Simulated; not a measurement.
Consider the ligand exchange at the Si–N bond: `CN[SiH](Cl)OC` + NH₃ → `CO[SiH](N)Cl` + CH₃NH₂.

Isolated molecules relaxed with PBE0-D4/def2-TZVP; ΔE leaves out vibrations. CCSD(T)/CBS is the MP2 limit (def2-TZVPP, def2-QZVPP) plus CCSD(T) − MP2 in def2-TZVPP, frozen cores. This one scheme is used for every species. DFT in def2-TZVPP. Each species was taken in one conformer, which may not be the lowest.

| level | ΔE (kJ/mol) |
| --- | --- |
| PBE | 2.9 |
| HF/def2-QZVPP | -0.3 |

What does CCSD(T)/CBS give? (Best estimate.)

Computed: +6.2 kJ/mol. The listed levels differ from it by -3.3, -6.5 kJ/mol.

Largest T1 diagnostic among the species: 0.010.

The D4 term adds +5.2 kJ/mol with B3LYP and +3.2 kJ/mol with PBE0; it sums over pairs of atoms, weighted by their polarisabilities, and B3LYP, whose exchange is more repulsive, gets the larger term. In def2-TZVPP, CCSD(T) changes the Hartree–Fock value by +6.3 kJ/mol (the triples alone add +1.1 kJ/mol) and MP2 changes it by +7.1 kJ/mol.

B3LYP here is the variant with VWN-RPA as its local correlation; programs differ in this.

CCSD(T)/CBS has its own doubt, a few kJ/mol and more with outer-core shells, so smaller differences from it don't rank the levels.

Wall times of runs on species here: PBE0-D4/def2-TZVP relaxation (4 runs), 2.4 to 87 s each. They ran on 2 to 4 threads of AMD EPYC 7R13 or Arm Neoverse V1 (where recorded), plus one NVIDIA H100 GPU for one of the runs. Some shared hosts and GPUs; development build.
